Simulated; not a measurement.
Consider the ligand exchange at a B–C bond: `C=C(I)BC` + `OC=[Se]` → `CBOC=[Se]` + `C=CI`.

Calculated with an electronic-structure code (gas phase, PBE0-D4/def2-TZVP geometries, no zero-point term in ΔE). CCSD(T)/CBS is the MP2 limit (def2-TZVPP, def2-QZVPP) plus CCSD(T) − MP2 in def2-TZVPP, frozen cores. DFT in def2-TZVPP. Elements past krypton have def2 core potentials. For I, Se outer-core shells are correlated without core-valence functions, which leaves a few kJ/mol of doubt a bond. Scalar relativity is left out up to krypton. One conformer a species, not always the lowest.

`C=C(I)BC`:

```xyz
11

C     0.395   -1.855   -0.961
C    -0.080   -0.961   -0.091
I    -1.272   -1.655    1.503
B     0.219    0.551   -0.235
C    -0.299    1.668    0.703
H     0.197   -2.920   -0.907
H     1.016   -1.502   -1.780
H     0.956    0.814   -1.148
H     0.492    1.817    1.456
H    -1.205    1.413    1.257
H    -0.418    2.632    0.204
```

`OC=[Se]`:

Cartesian coordinates in Å:
```
O 0.690 0.741 -0.120
C -0.175 -0.229 0.147
Se -0.358 -0.969 1.725
H 0.625 1.002 -1.047
H -0.782 -0.544 -0.705
```

`CBOC=[Se]`:

```xyz
10

C     0.648    1.202    0.036
B     0.419   -0.016   -0.895
O    -0.127   -1.221   -0.488
C    -0.902   -1.511    0.543
Se   -2.219   -0.544    1.190
H    -0.059    1.991   -0.250
H     0.506    1.010    1.100
H     1.645    1.618   -0.137
H     0.763   -0.031   -2.040
H    -0.674   -2.498    0.941
```

`C=CI`:

Cartesian coordinates in Å:
```
C 0.656 0.393 -0.128
C -0.532 -0.180 -0.102
I -1.152 -1.479 1.398
H 1.404 0.229 0.638
H 0.910 1.061 -0.945
H -1.288 -0.024 -0.860
```

```csv
level,ΔE (kJ/mol)
PBE-D4,-81.0
MP2/def2-QZVPP,-87.0
MP2/CBS(def2),-86.1
CCSD/CBS(def2),-91.6
```

(1) What does CCSD(T)/CBS give? (An estimate is asked.)

Largest T1 diagnostic among the species: 0.017.

Results:

(1) The program gave: -89.7 kJ/mol. The listed levels differ from it by 8.7, 2.7, 3.6, -1.9 kJ/mol.

In def2-TZVPP, CCSD(T) changes the Hartree–Fock value by +9.8 kJ/mol (the triples alone add +1.9 kJ/mol) and MP2 changes it by +13.4 kJ/mol.

CCSD(T)/CBS has its own doubt, a few kJ/mol and more with outer-core shells, so smaller differences from it don't rank the levels.

Wall-clock times of runs on species here (5 to 11 atoms): PBE-D4/def2-TZVPP single point (4 runs), 1.2 to 2.8 s each; PBE0-D4/def2-TZVPP single point (4 runs), 1.2 to 3.2 s each; MP2/def2-QZVPP single point (4 runs), 5.5 to 29 s each; PBE0-D4/def2-TZVP relaxation (4 runs), 11 to 41 s each; PBE0-D4/def2-TZVP vibrational analysis (2 runs), 34 to 39 s each; CCSD(T)/def2-TZVPP single point (4 runs), 21 s to 2.4 min each. They ran on 2 to 4 threads of various Arm Neoverse and Intel Xeon processors. The hosts were shared with other jobs. The program was a development build.
